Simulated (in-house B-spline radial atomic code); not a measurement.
Removing one electron from Fl LXXXIII (Fl82+)

Closed shell [Ar] 3d10 4s2 (4p1/2)2. Computed with an all-electron radial atomic-structure program (B-spline basis): Koopmans values of Dirac-Hartree-Fock plus a diagonal self-energy, in second order or with its direct term screened (direct RPA, with the hole-particle interaction, or full time-dependent Hartree-Fock), linearised in energy; no-pair Dirac-Coulomb Hamiltonian, finite nucleus. Shifts add to the Koopmans value (the ΔSCF shift is orbital relaxation alone); the final value takes TDHF screening with Breit and QED.

The shells are closed in jj coupling only; the real ground state mixes other jj configurations.

The configuration is carried over from the isoelectronic series.

Command:
```bash
python run_mb.py task.json out
```
Settings (nuclear radius in fm, box in bohr, cutoff in hartree; a minus after a letter marks j = l - 1/2):
```
basis_form          2
Z                   114
core_configuration  [Ar] 3d10 4s2 4p-2
rms_radius          6.10357
mass_number         290
speed_of_light      137.036
box_radius          1.807
lmax                7
intervals           54
virtual_cutoff      51984.0
```

Run time, properties included: 29 s on 1 thread of Arm Neoverse N1 (shared host).

Energies in eV:

```csv
subshell,Koopmans,ΔSCF shift,second order,direct RPA,hole-particle,TDHF,Breit + QED,final
4p1/2,8101.85,-0.732,?,?,?,?,?,?
4s1/2,8317.05,-0.655,1.084,1.130,1.079,1.091,-21.490,8296.65
```

(1) What does the self-energy do to 4p1/2?

Results:

(1) It shifts the removal energy by 1.464 eV in second order, 1.444 with direct RPA, 1.448 with the hole-particle term and 1.463 with TDHF screening (quasi-particle weight 0.999); Breit and QED add -22.354 eV. The final value is 8080.95 eV.
